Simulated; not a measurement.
Consider the silylene formation by 1,1-elimination: `C[SiH](F)[InH2]` → `[F][InH2]` + `C[SiH]`.

Gas-phase electronic energies from the program, PBE0-D4/def2-TZVP geometries. CCSD(T)/CBS adds triple-zeta CCSD(T) − MP2 to the extrapolated MP2 energy (def2 sets, frozen cores). This one scheme is used for every species. def2 core potentials past Kr. For In outer-core shells are correlated without core-valence functions, which leaves a few kJ/mol of doubt a bond.

| species | CCSD(T)/CBS(def2) energy (Eh) |
| --- | --- |
| `C[SiH](F)[InH2]` | -620.39478 |
| `[F][InH2]` | -290.81142 |
| `C[SiH]` | -329.46712 |

Task: Work out ΔE.

Result: ΔE = (-290.81142) + (-329.46712) − (-620.39478) = 0.11624 Eh = +305.2 kJ/mol.

Largest T1 diagnostic among the species: 0.016.

At CCSD(T), def2-SVP lies −27.4 kJ/mol from the extrapolated value and def2-TZVPP −2.9 kJ/mol. From PBE to PBE0 (25 % exact exchange), in def2-TZVPP and without D4, ΔE moves by +16.6 kJ/mol.

Wall-clock times of runs on species here (4 to 10 atoms): CCSD(T)/def2-SVP single point (3 runs), 0.5 to 5 s each; PBE0-D4/def2-TZVP vibrational analysis (3 runs), 18 s to 2 min each. They ran on 2 to 4 threads of Arm Neoverse V2 (where recorded). Some hosts were shared, and the program was a development build.
